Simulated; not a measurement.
Question: Species: Cm I. Configuration: [Hg] 5f7 6p(1/2: 2, 3/2: 4) 6d1 7s2. All-electron calculation, Dirac Kohn-Sham, PBE, spin-unpolarised, spherical densities, point nucleus; open shells fill j = l - 1/2 first. Program: a radial shooting solver on a logarithmic mesh with Libxc functionals. Some entries of the table are withheld. Estimate them.

orbital,occ.,eigenvalue (Ry),<r^2> (bohr^2)
1s1/2,2,-9454.997,0.0002309
2s1/2,2,-1794.917,0.003379
2p1/2,2,-1732.346,0.002308
2p3/2,4,-1383.623,0.003469
3s1/2,2,-459.3627,0.02191
3p1/2,2,-431.0653,(1)
3p3/2,4,-349.8039,(2)
3d3/2,4,-306.0580,0.01916
3d5/2,6,-290.0029,0.02076
4s1/2,2,-120.0851,0.1007
4p1/2,2,-107.2036,0.09996
4p3/2,4,-85.56257,0.1265
4d3/2,4,-65.38699,0.1245
4d5/2,6,-61.47148,0.1327
4f5/2,6,-34.90878,(3)
4f7/2,8,-33.85170,(4)
5s1/2,2,-27.30670,0.4211
5p1/2,2,-22.15425,0.4533
5p3/2,4,-16.77025,0.5739
5d3/2,4,-9.27696,0.7087
5d5/2,6,-8.47422,0.7593
6s1/2,2,-4.06363,2.033
6p1/2,2,-2.54578,2.549
6p3/2,4,-1.67866,3.510
5f5/2,6,-0.50664,1.852
5f7/2,1,-0.40531,2.003
7s1/2,2,-0.32683,16.83
6d3/2,1,-0.16394,11.67
6d5/2,0,-0.12336,14.16

Answer: 
(1) 3p1/2 <r^2> (bohr^2): 0.01961
(2) 3p3/2 <r^2> (bohr^2): 0.02568
(3) 4f5/2 <r^2> (bohr^2): 0.1232
(4) 4f7/2 <r^2> (bohr^2): 0.1271

Run time: the run behind this took 0.33 s (wall time) on one thread (processor not recorded).
